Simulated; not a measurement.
Program: an electronic-structure code.

input.yaml

```yaml
accuracy: low
crystal:
  lattice:
    - [6.513188, 0.0, 0.0]
    - [0.0, 6.513188, 0.0]
    - [0.0, 0.0, 6.513188]
  atoms:
    - { symbol: O, position: [0.23001182, 0.14327795, 0.36605047] }
    - { symbol: H, position: [0.14792179, 0.19785253, 0.2589696] }
    - { symbol: H, position: [0.10727847, 0.12124228, 0.46057633] }
    - { symbol: O, position: [1.031256, 0.70167929, 0.58986133] }
    - { symbol: H, position: [0.92871906, 0.57219256, 0.54428479] }
    - { symbol: H, position: [0.95258264, 0.78182277, 0.67893067] }
    - { symbol: O, position: [0.60964282, 0.55848496, 0.69846199] }
    - { symbol: H, position: [0.60182742, 0.4123286, 0.71422198] }
    - { symbol: H, position: [0.60531835, 0.64268117, 0.57152876] }
    - { symbol: O, position: [0.2674976, 0.27733894, 0.91589096] }
    - { symbol: H, position: [0.21015828, 0.42040331, 0.96000183] }
    - { symbol: H, position: [0.31916583, 0.26937916, 0.77538792] }
    - { symbol: O, position: [0.78866767, 0.18659637, 0.58124832] }
    - { symbol: H, position: [0.82053522, 0.23401273, 0.72468994] }
    - { symbol: H, position: [0.79889137, 0.30550533, 0.48138137] }
    - { symbol: O, position: [0.57353773, 0.97562906, 0.99758175] }
    - { symbol: H, position: [0.55299236, 0.85920523, 0.91679758] }
    - { symbol: H, position: [0.48467374, 1.08347994, 0.95499601] }
    - { symbol: O, position: [0.57225924, 0.82423883, 0.40446292] }
    - { symbol: H, position: [0.47406502, 0.91143143, 0.47905849] }
    - { symbol: H, position: [0.5205431, 0.83651581, 0.26836382] }
    - { symbol: O, position: [0.71169582, 0.36352309, 0.18903178] }
    - { symbol: H, position: [0.68957064, 0.49853755, 0.27738989] }
    - { symbol: H, position: [0.58319325, 0.3140903, 0.11769604] }
    - { symbol: C, position: [0.1604141, 0.84964901, 0.04948387] }
    - { symbol: O, position: [0.18289738, 0.65258992, 0.12790058] }
    - { symbol: H, position: [0.05641128, 0.94238754, 0.1281354] }
    - { symbol: H, position: [0.25859262, 0.65856338, 0.25251225] }
    - { symbol: H, position: [0.27587734, 0.93925171, 0.09638191] }
    - { symbol: H, position: [0.110492, 0.8257103, -0.11636618] }
basis:
  ecutwfc: 500.0
kpoints:
  mp_grid: { grid: [1, 1, 1] }
hamiltonian:
  xc: r2scan
  dispersion: d3bj
scf:
  occupations: { method: fermi_dirac, width: 0.05 }
  lower_state_search: "off"
  max_iter: 74
md:
  timestep: 0.75
  n_steps: 25
  ensemble: langevin
  temperature: 1500.0
  initial_velocities: maxwell_boltzmann
  seed: 531860
  nose_hoover: { tau: 50.0, chain_length: 1 }
  masses: [{ species: H, mass: 2.014 }]
```

Run as:

```bash
$ dft run input.yaml --threads 1 --pin off --max-ram 3072MiB --backend cpu --events-out ev --progress --plain --runs-dir out
```

Q: What does the program answer?

A: The input was rejected before any iteration.

```
Error: YAML parse error: error: line 52 column 13: unknown variant `langevin`, expected one of nve, nve_milne, nvt_langevin, nvt_nose_hoover, npt_langevin
  --> <input>:52:13
   |
50 |   timestep: 0.75
51 |   n_steps: 25
52 |   ensemble: langevin
   |             ^ unknown variant `langevin`, expected one of nve, nve_milne, nvt_langevin, nvt_nose_hoover, npt_langevin
53 |   temperature: 1500.0
54 |   initial_velocities: maxwell_boltzmann
```

Timing: the r2SCAN-D3(BJ) dynamics run behind this (30 atoms in its input) lasted 0.02 s of wall time on one thread of AMD EPYC 9R45 (Zen 5). The host was shared, and the program was a development build.
